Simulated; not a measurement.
All-electron atom: U5+ in [Rn] 5f1.

Calculated with a radial shooting solver on a logarithmic mesh with Libxc functionals: scalar-relativistic Kohn-Sham, SCAN, spin-polarised, spherical densities, finite nucleus; open shells are filled with parallel spins first (spin-orbit coupling, left out, can overturn this in heavy ions); meta-GGA in the generalised Kohn-Sham scheme; Fermi nuclear charge, rms radius 5.8571 fm.

Energy parts (Ry):
| part | energy |
|---|---|
| total | -55922.7064 |
| kinetic | 65682.4112 |
| electron-nucleus | -141117.6766 |
| Hartree | 20455.2442 |
| exchange-correlation | -942.6853 |

Orbitals (lengths in bohr, moments of r in powers of bohr; <r^-3> diverges for s and p1/2):
\begin{tabular}{lrrrr}
orbital & occ. & eigenvalue (Ry) & <r^4> & <r^-3> \\ \hline
1s down & 1 & -8533.324 & 1.962e-07 & - \\
1s up & 1 & -8533.324 & 1.962e-07 & - \\
2s up & 1 & -1601.688 & 0.00002683 & - \\
2s down & 1 & -1601.688 & 0.00002683 & - \\
2p up & 3 & -1331.950 & 0.00002443 & 47520 \\
2p down & 3 & -1331.950 & 0.00002443 & 47520 \\
3s up & 1 & -408.7632 & 0.0009449 & - \\
3s down & 1 & -408.7556 & 0.0009449 & - \\
3p up & 3 & -333.5515 & 0.001128 & 11540 \\
3p down & 3 & -333.5430 & 0.001128 & 11540 \\
3d up & 5 & -267.9128 & 0.0008741 & 1279 \\
3d down & 5 & -267.9054 & 0.0008741 & 1279 \\
4s up & 1 & -107.8961 & 0.01908 & - \\
4s down & 1 & -107.8897 & 0.01908 & - \\
4p up & 3 & -83.22538 & 0.02646 & 3033 \\
4p down & 3 & -83.21917 & 0.02645 & 3032 \\
4d up & 5 & -58.22135 & 0.03341 & 307.1 \\
4d down & 5 & -58.21379 & 0.03340 & 307.1 \\
4f up & 7 & -31.82238 & 0.03872 & 68.44 \\
4f down & 7 & -31.81072 & 0.03869 & 68.44 \\
5s up & 1 & -27.22910 & 0.3457 & - \\
5s down & 1 & -27.20964 & 0.3456 & - \\
5p up & 3 & -19.60673 & 0.5631 & 713.9 \\
5p down & 3 & -19.57834 & 0.5628 & 715.0 \\
5d up & 5 & -11.46144 & 1.132 & 59.89 \\
5d down & 5 & -11.41593 & 1.133 & 60.07 \\
6s up & 1 & -7.35273 & 7.112 & - \\
6s down & 1 & -7.31528 & 7.207 & - \\
6p up & 3 & -5.33412 & 13.59 & 139.4 \\
6p down & 3 & -5.29810 & 13.75 & 138.8 \\
5f up & 1 & -4.04697 & 6.004 & 6.999 \\
\end{tabular}

The highest occupied level is 5f up at -55.062 eV. The electron density at the nucleus is 6.763e+06 e/bohr^3 (large components only). Spin moment in Bohr magnetons: 1.

Empty levels of this run are not shown, since the potential may be unsettled where no density lies.

Cost: the run behind this took 0.35 s (wall time) on one thread (processor not recorded).
